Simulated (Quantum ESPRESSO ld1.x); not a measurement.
Neutral mendelevium, configuration [Rn] 5f13 7s2 (the NIST ground configuration). Method: scalar-relativistic Kohn-Sham, LDA (Slater exchange, Perdew-Wang correlation), spin-polarised, spherical densities, point nucleus; open shells are filled with parallel spins first; computed with ld1.x of Quantum ESPRESSO 7.5.

Unscreened Slater integrals over Kohn-Sham orbitals (eV). They are taken over the spin-up orbitals.

integral     value
F0(7s,7s)   6.5705
F0(7s,5f)   8.4386
G3(7s,5f)  0.40067
F0(7s,6p)   8.1985
G1(7s,6p)  0.80961
F0(5f,5f)   23.023
F2(5f,5f)   11.234
F4(5f,5f)   7.2935
F6(5f,5f)   5.3434
F0(5f,6p)   17.671
F2(5f,6p)   7.5098
G2(5f,6p)   4.8160
G4(5f,6p)   3.5325
F0(6p,6p)   15.469
F2(6p,6p)   8.3884

Derived for the open shells (J is the average intra-shell exchange parameter used in DFT+U). 5f: F4/F2 = 0.649, F6/F2 = 0.476, J = (286 F2 + 195 F4 + 250 F6)/6435 = 0.9279 eV.

The calculation behind this needed 0.99 s (wall time) on one thread (processor not recorded).
